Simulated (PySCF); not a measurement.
**A survey of ¹⁵N NMR shifts**

How the numbers were obtained: geometry: GFN2-xTB, NMR shieldings at PBE0/pcSseg-1/GIAO, in PySCF (isolated molecule, one computed conformer, equivalent nuclei averaged, non-relativistic).

Shieldings were converted by a linear fit to measured shifts: ¹⁵N: δ = -148.07 − 0.921σ (rms 6.3 ppm, 71 shifts vs CH3NO2, solution or neat liquid). A few per cent of atoms miss by over 2 rms, more outside the fitted compound classes.

Q: Give the ¹⁵N shifts of `F[C@@H]1CN([SiH3])C[C@@H]1N[SiH3]`, `N[SiH2][SiH2]N1CC[C@@H](F)C1`, `C[C@@H]1N[SiH2]N(C)[SiH2][C@H]1F`, `CN(C)[Si@H](N)/C(F)=C/[SiH3]`, `C[Si@](N)(O)NCCC[SiH3]`, `N[C@@H]1C[C@H]2CCC[C@@H]1C2`.

A: 
```json
{"compound": "[F:1][C@@H:2]1[CH2:3][N:4]([SiH3:5])[CH2:6][C@@H:7]1[NH:8][SiH3:9]", "environment": "N4: nitrogen bonded to 2 C, Si, in a 5-membered ring", "δ (ppm)": "-363.2"}
{"compound": "[F:1][C@@H:2]1[CH2:3][N:4]([SiH3:5])[CH2:6][C@@H:7]1[NH:8][SiH3:9]", "environment": "N8: nitrogen bonded to C, Si, H", "δ (ppm)": "-364.1"}
{"compound": "[NH2:1][SiH2:2][SiH2:3][N:4]1[CH2:5][CH2:6][C@@H:7]([F:8])[CH2:9]1", "environment": "N4: nitrogen bonded to 2 C, Si, in a 5-membered ring", "δ (ppm)": "-363.9"}
{"compound": "[NH2:1][SiH2:2][SiH2:3][N:4]1[CH2:5][CH2:6][C@@H:7]([F:8])[CH2:9]1", "environment": "N1: nitrogen bonded to Si, 2 H", "δ (ppm)": "-399.1"}
{"compound": "[CH3:1][C@@H:2]1[NH:3][SiH2:4][N:5]([CH3:6])[SiH2:7][C@H:8]1[F:9]", "environment": "N3: nitrogen bonded to C, Si, H, in a 6-membered ring", "δ (ppm)": "-357.6"}
{"compound": "[CH3:1][C@@H:2]1[NH:3][SiH2:4][N:5]([CH3:6])[SiH2:7][C@H:8]1[F:9]", "environment": "N5: nitrogen bonded to C, 2 Si, in a 6-membered ring", "δ (ppm)": "-388.0"}
{"compound": "[CH3:1][N:2]([CH3:3])[Si@H:4]([NH2:5])/[C:6]([F:7])=[CH:8]/[SiH3:9]", "environment": "N2: nitrogen bonded to 2 C, Si", "δ (ppm)": "-372.6"}
{"compound": "[CH3:1][N:2]([CH3:3])[Si@H:4]([NH2:5])/[C:6]([F:7])=[CH:8]/[SiH3:9]", "environment": "N5: nitrogen bonded to Si, 2 H", "δ (ppm)": "-373.6"}
{"compound": "[CH3:1][Si@:2]([NH2:3])([OH:4])[NH:5][CH2:6][CH2:7][CH2:8][SiH3:9]", "environment": "N5: nitrogen bonded to C, Si, H", "δ (ppm)": "-336.0"}
{"compound": "[CH3:1][Si@:2]([NH2:3])([OH:4])[NH:5][CH2:6][CH2:7][CH2:8][SiH3:9]", "environment": "N3: nitrogen bonded to Si, 2 H", "δ (ppm)": "-362.4"}
{"compound": "N[C@@H]1C[C@H]2CCC[C@@H]1C2", "environment": "amine nitrogen", "δ (ppm)": "-340.8"}
```

Q: Order these by ¹⁵N shift, lowest first.
A. C#C/C(C=C)=N\C
B. N#CCC=C1CC1
C. Nc1ccccc1

A: C (-324.3 ppm, aniline-type nitrogen), B (-118.2 ppm, nitrile nitrogen), A (-6.6 ppm, imine nitrogen).

Cost: 9 timed runs behind this (PBE0/pcSseg-1 NMR shielding; inputs of 14 to 25 atoms) took 15 s to 3.5 min of wall time each (median 73 s), on one thread of various AMD EPYC, Arm Neoverse and Intel Xeon processors (where recorded). Some hosts were shared, so the times are rough.
